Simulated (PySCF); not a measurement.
**Electric field gradients of SMILES [Cl][Zr+2]12345678([Cl])(<-[cH]9[cH]->1[cH]->2[cH-]->3[cH]->49)<-[cH]1[cH]->5[cH]->6[cH-]->7[cH]->81, C10H10Cl2Zr**

Bonds: Zr1-C2, Zr1-C3, Zr1-C4, Zr1-C5, Zr1-C6, Zr1-C12, Zr1-C13, Zr1-C14, Zr1-C15, Zr1-C16, Zr1-Cl22, Zr1-Cl23, C2-C3, C2-C6, C3-C4, C4-C5, C5-C6, C12-C13, C12-C16, C13-C14, C14-C15, C15-C16. C2 carries H7; C3 carries H8; C4 carries H9; C5 carries H10; C6 carries H11; C12 carries H17; C13 carries H18; C14 carries H19; C15 carries H20; C16 carries H21.

Level of theory for the field gradients with picture change: PBE0/x2c-SVPall-2c (x2c-SVPall-2c with s functions decontracted on Zr), two-component X2C with spin–orbit coupling (screened-nuclear two-electron part), IEF-PCM water, Gaussian nuclear model, structure from GFN2-xTB (PySCF 2.14.0). The geometry comes from tight binding, so the shape of the complex may be an artefact.

Quadrupole moments (barn): 91Zr -0.176, 35Cl -0.08165. Density functionals give field gradients at transition metals only roughly, most of all for d10 centres.

Problem. Give Vzz, the asymmetry η and eQq/h.

Solution. 
```csv
nucleus,atoms,Vzz (au),η,eQq/h (MHz)
91Zr,Zr1,0.419,0.27,-17.34
35Cl,Cl22/Cl23,0.809,0.82,-15.53
```

Problem. Where would the pure NQR of 35Cl at Cl22/Cl23 lie?

Solution. I = 3/2: ν = ½|eQq/h|(1 + η²/3)^½ = 9 MHz, an estimate for the free molecule; solids mostly lie some per cent lower.

Problem. What do the heavy atoms' gradients become without picture change?

Solution. 
```csv
atoms,with picture change,without
Zr1,0.419,0.450
```

Vzz in au. Without picture change the untransformed operator acts on decoupled orbitals, whose amplitude near the nucleus is too large.

Cost: the PySCF run behind this (23 atoms in its input) took 13 min on one thread of Arm Neoverse V2, with a peak memory of 2.7 GiB. The host was shared with other jobs.
